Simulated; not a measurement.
Ac IV, configuration [Rn] (the NIST ground configuration).

Method: scalar-relativistic Kohn-Sham, PBE, spin-polarised, spherical densities, point nucleus; computed with a radial shooting solver on a logarithmic mesh with Libxc functionals.

Energy parts (eV):
| part | energy |
|---|---|
| total | -699403.55 |
| kinetic | 812706.52 |
| electron-nucleus | -1760300.68 |
| Hartree | 260278.17 |
| exchange-correlation | -12087.56 |

Orbitals (lengths in bohr, moments of r in powers of bohr; r(90%) holds 90 % of the orbital's charge):
1s: occ. 2; eigenvalue (eV) -107146.8; r(90%) 0.0264
2s: occ. 2; eigenvalue (eV) -19797.90; r(90%) 0.0938
2p: occ. 6; eigenvalue (eV) -16620.05; r(90%) 0.0909
3s: occ. 2; eigenvalue (eV) -4953.527; r(90%) 0.228
3p: occ. 6; eigenvalue (eV) -4064.024; r(90%) 0.238
3d: occ. 10; eigenvalue (eV) -3255.105; r(90%) 0.223
4s: occ. 2; eigenvalue (eV) -1247.424; r(90%) 0.483
4p: occ. 6; eigenvalue (eV) -956.6355; r(90%) 0.524
4d: occ. 10; eigenvalue (eV) -651.2984; r(90%) 0.559
4f: occ. 14; eigenvalue (eV) -322.8117; r(90%) 0.590
5s: occ. 2; eigenvalue (eV) -284.7613; r(90%) 1.01
5p: occ. 6; eigenvalue (eV) -197.0812; r(90%) 1.15
5d: occ. 10; eigenvalue (eV) -102.0254; r(90%) 1.40
6s: occ. 2; eigenvalue (eV) -62.1765; r(90%) 2.25
6p: occ. 6; eigenvalue (eV) -41.2429; r(90%) 2.75
5f: occ. 0; eigenvalue (eV) -20.9442; r(90%) 2.74
6d: occ. 0; eigenvalue (eV) -20.9238; r(90%) 3.98
7s: occ. 0; eigenvalue (eV) -20.3955; r(90%) 4.86

The highest occupied level is 6p at -41.243 eV. Summed over all electrons, <r^2> = 52.04 bohr^2, which gives a Langevin (diamagnetic) susceptibility term of -41.2 x 10^-6 cm^3/mol.

The calculation behind this took 0.83 s of wall time on one thread (processor not recorded).
